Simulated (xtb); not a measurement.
Intended: C3F6, charge -1, doublet, geometry from GFN2-xTB (a state made from the parent by changing its charge; the spin is typed, not shown lowest), atoms displaced at random by about 0.06 Å a coordinate, GFN2-xTB (xtb 6.7.1).

xtb was given this input:
```
$ xtb mol.xyz --gfn 2 --chrg -1 --uhf 1 --ohess --iterations 3 --json

# file mol.xyz
9

F      2.59855355    -0.19488834     0.52882825
C      1.35031784     0.20660464     0.78026930
F      1.26189375     1.57148832     0.37901400
C      0.31934523    -0.59384839     0.08386273
F      0.07243352    -1.86666419     0.54914953
C     -0.97369504    -0.06896921    -0.21380832
F     -1.80487506     0.58527355     0.69569590
F     -0.98652558     0.95084737    -1.30952638
F     -1.89460242    -0.79928285    -0.88606666
```

What the program printed (banner, timings and long lists left out):

```
          :  Broyden damping             0.4000000          :
          :  net charge                         -1          :
          :  unpaired electrons                  1          :
          ...................................................

 iter      E             dE          RMSdq      gap      omega  full diag
   1    -34.9733840 -0.349734E+02  0.573E+00    5.12       0.0  T
   2    -35.0390932 -0.657092E-01  0.302E+00    3.91       1.0  T
   3    -35.0431250 -0.403183E-02  0.168E+00    4.14       1.0  T

   *** convergence criteria cannot be satisfied within 3 iterations ***

         #    Occupation            Energy/Eh            Energy/eV
      -------------------------------------------------------------
         1        2.0000           -0.7012487             -19.0819
       ...           ...                  ...                  ...
        22        2.0000           -0.3304332              -8.9915
        23        2.0000           -0.3257409              -8.8639
        24        2.0000           -0.3218606              -8.7583
        25        2.0000           -0.3163666              -8.6088
        26        2.0000           -0.2973946              -8.0925
ERROR STOP

Error termination. Backtrace:
        27        2.0000           -0.2345020              -6.3811
        28        1.0000           -0.1354673              -3.6863 (HOMO)
        29                          0.0165959               0.4516 (LUMO)
        30                          0.1350049               3.6737
        31                          0.1611041               4.3839
        32                          0.1875356               5.1031
        33                          0.2971879               8.0869
       ...                                ...                  ...
        36                          0.5294528              14.4071
      -------------------------------------------------------------
                  HL-Gap            0.1520633 Eh            4.1379 eV
             Fermi-level           -0.1222102 Eh           -3.3255 eV

########################################################################
[ERROR] Program stopped due to fatal error
-3- Single point calculation terminated
-2- xtb_calculator_singlepoint: Electronic structure method terminated
-1- scf: Self consistent charge iterator did not converge
########################################################################

abnormal termination of xtb
```

Question: Find the mistake and give the fix.

Answer: --iterations 3 is too few SCF cycles. The run doesn't converge: `-1- scf: Self consistent charge iterator did not converge`. Mend: leave the default.
```diff
-$ xtb mol.xyz --gfn 2 --chrg -1 --uhf 1 --ohess --iterations 3 --json
+$ xtb mol.xyz --gfn 2 --chrg -1 --uhf 1 --ohess --json
```
The mended run converges to -34.98400 Eh.
